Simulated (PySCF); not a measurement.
Intended: CH5GaO (SMILES [CH3][GaH][OH]), singlet, geometry from GFN2-xTB (such geometries of metal compounds can be far from the true shape), BHANDHLYP/cc-pVDZ in PySCF.

The PySCF input:
```python
from pyscf import gto, scf, dft

mol = gto.M(
    atom='''
Ga   -0.29015306   -0.17784590   -0.10974113
H    -1.55389704   -0.97314859   -0.57907119
C     0.31064779    1.70772616   -0.51570135
H     1.29737702    1.66668288   -0.98065854
H     0.40623268    2.25324780    0.42492289
H    -0.37198391    2.24551895   -1.17291959
O     0.79128380   -1.01501636    0.92525487
H     1.02285904   -1.80530429    1.40187055
''',
    basis='cc-pvdz',
    verbose=4,
)

mf = dft.RKS(mol)
mf.xc = '0.5*HF + B88, LYP'
mf.kernel()
```

The log (banner, timings and long lists left out):

```
PySCF version 2.14.0

[INPUT] verbose = 4
[INPUT] num. atoms = 8
[INPUT] num. electrons = 50
[INPUT] charge = 0
[INPUT] spin (= nelec alpha-beta = 2S) = 0
[INPUT] symmetry False subgroup None
[INPUT] Mole.unit = angstrom
[INPUT] Symbol           X                Y                Z      unit          X                Y                Z       unit  Magmom
[INPUT]  1 Ga    -0.290153060000  -0.177845900000  -0.109741130000 AA   -0.548309817604  -0.336080043377  -0.207380680300 Bohr   0.0
[INPUT]  2 H     -1.553897040000  -0.973148590000  -0.579071190000 AA   -2.936439831372  -1.838984313607  -1.094285955726 Bohr   0.0
[INPUT]  3 C      0.310647790000   1.707726160000  -0.515701350000 AA    0.587039244301   3.227134738155  -0.974534313568 Bohr   0.0
[INPUT]  4 H      1.297377020000   1.666682880000  -0.980658540000 AA    2.451687248104   3.149574179701  -1.853176062316 Bohr   0.0
[INPUT]  5 H      0.406232680000   2.253247800000   0.424922890000 AA    0.767668508048   4.258021232779   0.802987886159 Bohr   0.0
[INPUT]  6 H     -0.371983910000   2.245518950000  -1.172919590000 AA   -0.702947712645   4.243415823021  -2.216496791237 Bohr   0.0
[INPUT]  7 O      0.791283800000  -1.015016360000   0.925254870000 AA    1.495309668805  -1.918102932353   1.748478299720 Bohr   0.0
[INPUT]  8 H      1.022859040000  -1.805304290000   1.401870550000 AA    1.932923449636  -3.411530679602   2.649151401593 Bohr   0.0

nuclear repulsion = 190.989654834239
number of shells = 31
number of NR pGTOs = 164
number of NR cGTOs = 80
basis = cc-pvdz
ecp = {}

******** <class 'pyscf.dft.rks.RKS'> ********
method = RKS
initial guess = minao
damping factor = 0
level_shift factor = 0
DIIS = <class 'pyscf.scf.diis.CDIIS'>
diis_start_cycle = 1
diis_space = 8
diis_damp = 0
SCF conv_tol = 1e-09
SCF conv_tol_grad = None
SCF max_cycles = 50
direct_scf = True
direct_scf_tol = 1e-13
XC library pyscf.dft.libxc version 7.1.2
    S. Lehtola, C. Steigemann, M. J. T. Oliveira, and M. A. L. Marques,  SoftwareX 7, 1–5 (2018)
XC functionals = 0.5*HF + B88, LYP
    A. D. Becke,  Phys. Rev. A 38, 3098 (1988)
    C. Lee, W. Yang, and R. G. Parr,  Phys. Rev. B 37, 785 (1988)
    B. Miehlich, A. Savin, H. Stoll, and H. Preuss,  Chem. Phys. Lett. 157, 200 (1989)
radial grids:
    Treutler-Ahlrichs [JCP 102, 346 (1995); DOI:10.1063/1.469408] (M4) radial grids

becke partition: Becke, JCP 88, 2547 (1988); DOI:10.1063/1.454033
pruning grids: <function nwchem_prune>
grids dens level: 3
symmetrized grids: False
atomic radii adjust function: <function treutler_atomic_radii_adjust>
small_rho_cutoff = 0
Set gradient conv threshold to 3.16228e-05
Initial guess from minao.
tot grids = 98144
init E= -2084.92016932218
  HOMO = -0.544811152099475  LUMO = -0.220557019862088  gap/eV = 8.82340
cycle= 1 E= -2085.49439998728  delta_E= -0.574  |g|= 1.19  |ddm|= 2.61
  HOMO = -0.26265015275624  LUMO = -0.0509968699572592  gap/eV = 5.75938
cycle= 2 E= -2085.44229713284  delta_E= 0.0521  |g|= 1.28  |ddm|=  1.6
  HOMO = -0.473367329086752  LUMO = -0.0755549634646306  gap/eV = 10.82503
cycle= 3 E= -2085.78348588439  delta_E= -0.341  |g|= 0.0968  |ddm|= 0.931
  HOMO = -0.493345975695668  LUMO = -0.0780533805436883  gap/eV = 11.30069
cycle= 4 E= -2085.78531822672  delta_E= -0.00183  |g|= 0.0409  |ddm|= 0.103
  HOMO = -0.487124674794832  LUMO = -0.0760097253511449  gap/eV = 11.18701
cycle= 5 E= -2085.78580495487  delta_E= -0.000487  |g|= 0.00487  |ddm|= 0.0378
  HOMO = -0.486927011302754  LUMO = -0.0750802763031295  gap/eV = 11.20692
cycle= 6 E= -2085.78581336517  delta_E= -8.41e-06  |g|= 0.000923  |ddm|= 0.00594
  HOMO = -0.48701316653853  LUMO = -0.0752166782880379  gap/eV = 11.20555
cycle= 7 E= -2085.78581375875  delta_E= -3.94e-07  |g|= 0.000148  |ddm|= 0.00157
  HOMO = -0.487024123674745  LUMO = -0.0752163137283777  gap/eV = 11.20586
cycle= 8 E= -2085.78581377172  delta_E= -1.3e-08  |g|= 2.7e-05  |ddm|= 0.00025
  HOMO = -0.48702605425009  LUMO = -0.0752192489308472  gap/eV = 11.20583
cycle= 9 E= -2085.78581377215  delta_E= -4.24e-10  |g|= 4.53e-06  |ddm|= 4.57e-05
  HOMO = -0.487024735274775  LUMO = -0.0752184712816963  gap/eV = 11.20582
Extra cycle  E= -2085.78581377214  delta_E= 6.82e-12  |g|= 1.55e-06  |ddm|= 6.76e-06
converged SCF energy = -2085.78581377214
```

Task: Find the mistake and give the fix.

Result: The exchange weights add up to more than one. The run ends without an error, but with the wrong result: -2085.78581 Eh against -2041.08110 Eh for the correct input (-44.70 Eh). Signs: functional in use 0.5*HF + B88, LYP in place of bhandhlyp. Mend: '0.5*HF + 0.5*B88, LYP'.
```diff
 mf = dft.RKS(mol)
-mf.xc = '0.5*HF + B88, LYP'
+mf.xc = 'bhandhlyp'
 mf.kernel()
```
